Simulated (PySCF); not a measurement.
**Electronic absorption of C7H8**

Compound: C7H8.
SMILES with atom numbers: `[CH:1]#[C:2][C@H:3]1[CH2:4][C:5]12[CH2:6][CH2:7]2` (hydrogens: H8 on C1; H9 on C3; H10, H11 on C4; H12, H13 on C6; H14, H15 on C7)

Computed, not measured: TDDFT CAM-B3LYP/def2-SVPD, vertical, gas phase, core orbitals frozen in the response in PySCF. Isolated species at its GFN2-xTB geometry, gas phase.

What does the calculation give for the low-lying excited states?

```csv
state,λ (nm),E (eV),f,"main configurations (H = HOMO, L = LUMO)"
S1,195.4,6.35,0.0003,"H→L+4 (32%), H→L+2 (14%), H→L (9%)"
S2,185.7,6.68,0.032,"H→L+1 (26%), H-1→L+4 (13%), H→L+5 (9%)"
S3,182.5,6.80,0.0031,"H-1→L+1 (34%), H-1→L+5 (15%), H-1→L+4 (8%)"
S4,171.5,7.23,0.033,"H→L (56%), H→L+2 (28%)"
S5,162.0,7.65,0.042,"H-1→L (56%), H-1→L+2 (25%)"
S6,158.8,7.81,0.011,"H→L+2 (32%), H→L+1 (19%), H→L+6 (12%)"
S7,155.8,7.96,0.139,"H→L+1 (30%), H-1→L+2 (14%), H→L (13%)"
S8,152.4,8.14,0.020,"H→L+3 (41%), H-1→L+2 (16%), H-1→L+1 (13%)"
```

Triplets (Tamm–Dancoff): T1 5.36 eV, H→L+1 (20%), H→L+5 (14%), H-1→L+4 (12%); T2 5.82 eV, H→L+4 (26%), H→L+2 (10%), H-1→L+1 (9%); T3 5.87 eV, H-1→L+4 (22%), H→L+1 (12%), H-1→L+2 (9%).

The lowest singlet lies at 6.35 eV (195 nm, vacuum ultraviolet) and is dark (f under 0.0005); its leading configuration is HOMO→LUMO+4 (32%). The most intense listed level is S7 at 7.96 eV (156 nm, f = 0.139), 1.61 eV above S1. Löwdin shares by element: HOMO carbon 78% or more (atoms not listed hold the other 22%); LUMO carbon 37% or more, hydrogen 8% or more (atoms not listed hold the other 55%). Weighted by f, the mean energy of these states is 7.67 eV. The listed states span 1.79 eV. Of the 8 states listed, 6 reach f = 0.01 and 1 stays under 0.0005. No computed singlet lies in the visible range (380 to 750 nm); the lowest, at 195 nm, stands 3.08 eV above its violet end (3.26 eV). Only the lowest 8 singlets were computed, as vertical energies without vibronic structure.

Time and hardware: the TDDFT CAM-B3LYP/def2-SVPD run behind this (15 atoms in its input) needed 34 s of wall time on one thread (processor not recorded).
